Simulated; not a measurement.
`[SiH3][O][GaH2]` + `O/C=N/CF` → `O/C=[N]/[GaH2]` + `FCO[SiH3]`  (formal exchange of groups at a Ga–O bond)

Calculated with an electronic-structure code (gas phase, PBE0-D4/def2-TZVP geometries, no zero-point term in ΔE). CCSD(T)/CBS adds triple-zeta CCSD(T) − MP2 to the extrapolated MP2 energy (def2 sets, frozen cores). Double bonds are as drawn, so ΔE can hold a change between cis and trans. DFT in def2-TZVPP. B3LYP here is the variant with VWN-RPA as its local correlation; programs differ in this. HSE06 is defined as in plane-wave codes. For Ga outer-core shells are correlated without core-valence functions, which leaves a few kJ/mol of doubt a bond. Scalar relativity is left out up to krypton. One conformer a species, not always the lowest.

Problem. Is it downhill or uphill in electronic energy at CCSD(T)/CBS, and by how much? (An estimate is asked.)

Solution. The calculation gave: Uphill: ΔE = +63.7 kJ/mol.

Problem. What do these levels give: LDA (SPW92), HSE06-D4, ωB97X-V, ωB97M-V, PBE-QIDH, revPBE, PBE0, B3LYP, SCS-MP2/def2-TZVPP, CCSD/def2-TZVPP, MP2/CBS(def2), CCSD/CBS(def2)? (Estimate.)

Solution. Computed: LDA (SPW92) 58.5, HSE06-D4 62.3, ωB97X-V 64.2, ωB97M-V 63.5, PBE-QIDH 65.2, revPBE 58.3, PBE0 62.3, B3LYP 61.7, SCS-MP2/def2-TZVPP 65.9, CCSD/def2-TZVPP 65.7, MP2/CBS(def2) 64.2, CCSD/CBS(def2) 64.9 kJ/mol.

Largest T1 diagnostic among the species: 0.016.

From PBE to PBE0 (25 % exact exchange), in def2-TZVPP and without D4, ΔE moves by +3.5 kJ/mol. Leaving LDA and LC-ωPBE aside and taking each functional with its dispersion term where it has one, the values, not all of them listed here, spread over 7.7 kJ/mol, from revPBE-D4 to BHLYP-D4.

Wall times of runs on species here (8 to 9 atoms): revPBE-D4/def2-TZVPP single point (4 runs), 0.9 to 2.3 s each; BHLYP-D4/def2-TZVPP single point (4 runs), 1.4 to 3.3 s each; wB97M-V/def2-TZVPP single point (4 runs), 4.6 to 13 s each; PBE0-D4/def2-TZVP vibrational analysis (4 runs), 48 s to 2.2 min each. They ran on 2 to 4 threads of various AMD EPYC and Arm Neoverse processors. The hosts were shared, and the program was a development build.
